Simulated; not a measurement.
Polarisability of the protactinium ion Pa+, [Rn] 5f2 7s2, at imaginary frequency. Method: scalar-relativistic Kohn-Sham, LB94 model potential, spin-unpolarised, spherical densities, finite nucleus; Fermi nuclear charge, rms radius 5.6995 fm; computed with a radial shooting solver on a logarithmic mesh with Libxc functionals. Response by self-consistent Sternheimer equations with the Hartree and adiabatic LDA kernel, the relativistic mass of each level held fixed and spin-orbit coupling left out.

w (hartree),alpha1(iw) (bohr^3)
0.00266,71.22
0.0143,70.89
0.0360,69.11
0.0697,63.96
0.118,54.06
0.186,40.86
0.280,28.24
0.413,18.76
0.605,12.38
0.892,8.048
1.35,4.951
2.12,2.759
3.59,1.329
6.94,0.4924
17.5,0.1112

Static values: alpha1 = 71.23 bohr^3 (10.55 angstrom^3; uncoupled 134.9). C6 = 900.7, triple-dipole C9 = 44570 atomic units. One-pole (London) frequency 4 C6 / (3 alpha1^2) = 0.237 hartree, against 0.496 for minus the highest occupied eigenvalue.

The run behind this took 1.1 s (wall time) on one thread (processor not recorded).
